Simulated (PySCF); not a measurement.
From results back to the method.

Compound: Ti(C5H4Me)Cl3, C6H7Cl3Ti (singlet state).
SMILES: `C[c-]12->[Ti+]345([Cl])([Cl])([Cl])<-[cH]([cH]->3[cH]->41)[cH]->52`

The closed-shell ground state was solved 3 times with PySCF (density fitting, gas phase), always in the pcSseg-1 (pcSseg-2 on Ti) basis (282 functions), with these functionals: B3LYP, PBE and PBE0. Geometry: PBE0-D3(BJ)/def2-SVP; no solvent, vibrations or thermal averaging.

| row | total energy (Eh) | HOMO (eV) | LUMO (eV) | dipole (D) |
| --- | --- | --- | --- | --- |
| P | -2463.1589 | -7.50 | -3.04 | 4.64 |
| Q | -2462.1594 | -7.76 | -2.84 | 4.73 |
| R | -2462.0329 | -6.61 | -3.68 | 4.24 |

Task: Which functional belongs to which row?

Result: P = B3LYP, Q = PBE0, R = PBE. By rising HOMO–LUMO gap: PBE (GGA) 2.93 eV; B3LYP (global hybrid, 20 % exact exchange) 4.46 eV; PBE0 (global hybrid, 25 % exact exchange) 4.92 eV. Total energies of different functionals aren't bounds to one another; each is stationary for its own functional.

Wall times with 17 atoms in the input: B3LYP/pcSseg-1 Ti:pcSseg-2 NMR shielding, 61 s; PBE/pcSseg-1 Ti:pcSseg-2 NMR shielding, 81 s; PBE0/pcSseg-1 Ti:pcSseg-2 NMR shielding, 83 s. They ran on 2 threads of Intel Xeon Platinum 8259CL. This isn't a like-for-like benchmark. The hosts were shared with other jobs, which can slow a run.
